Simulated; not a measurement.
Reactions of CHFGaN (`N#[C][GaH][F]`).

Calculated with an electronic-structure code (gas phase, PBE0-D4/def2-TZVP geometries, no zero-point term in ΔE). CCSD(T)/CBS adds triple-zeta CCSD(T) − MP2 to the extrapolated MP2 energy (def2 sets, frozen cores). This one scheme is used for every species. Functionals use def2-TZVPP. Elements past krypton have def2 core potentials. For Ga, Nb, Se outer-core shells are correlated without core-valence functions, which leaves a few kJ/mol of doubt a bond. Scalar relativity is left out up to krypton. Each species was taken in one conformer, which may not be the lowest. Close contacts that the SMILES don't draw, and that count in the energies: S···Ga 2.77 Å in `[F][GaH][CH2]S`.

| reaction | CCSD(T)/CBS(def2) (eV) |
| --- | --- |
| `N#[C][GaH][F]` + H₂Se → `[F][GaH][SeH]` + `C#N` | ? |
| `N#[C][GaH][F]` + `C=N` → `C=NC#N` + `[F][GaH2]` | 0.90 |
| `N#[C][GaH][F]` + H₂O → `[OH][GaH][F]` + `C#N` | -0.21 |
| `N#[C][GaH][F]` + silanol → `[F][GaH][O][SiH3]` + `C#N` | -0.44 |
| `N#[C][GaH][F]` + CH₃SH → `[F][GaH][CH2]S` + `C#N` | 0.42 |
| `N#[C][GaH][F]` + `C[SiH](N)N` → `C[SiH](N)NC#N` + `[F][GaH2]` | ? |
| `N#[C][GaH][F]` + `[O]=[Nb]([OH])([OH])[Cl]` → `N#[C][GaH][Cl]` + `[O]=[Nb]([OH])([OH])[F]` | -0.36 |

(1) Fill in the missing values. (Estimate.)

Largest T1 diagnostic: 0.022, for `[O]=[Nb]([OH])([OH])[F]`.

Answers

(1) Computed: `N#[C][GaH][F]` + H₂Se → `[F][GaH][SeH]` + `C#N`: -0.73 eV; `N#[C][GaH][F]` + `C[SiH](N)N` → `C[SiH](N)NC#N` + `[F][GaH2]`: +0.76 eV.

Wall-clock times of runs on species here (3 to 13 atoms): PBE0-D4/def2-TZVPP single point (18 runs), 0.2 to 3.8 s each on 2 to 4 threads; PBE0-D4/def2-TZVP vibrational analysis (17 runs), 0.8 s to 1.8 min each on 2 to 4 threads, plus one NVIDIA H100 GPU for one of the runs. They ran on various AMD EPYC, Arm Neoverse and Intel Xeon processors (where recorded). Some hosts and some GPUs were shared with other jobs. The program was a development build.
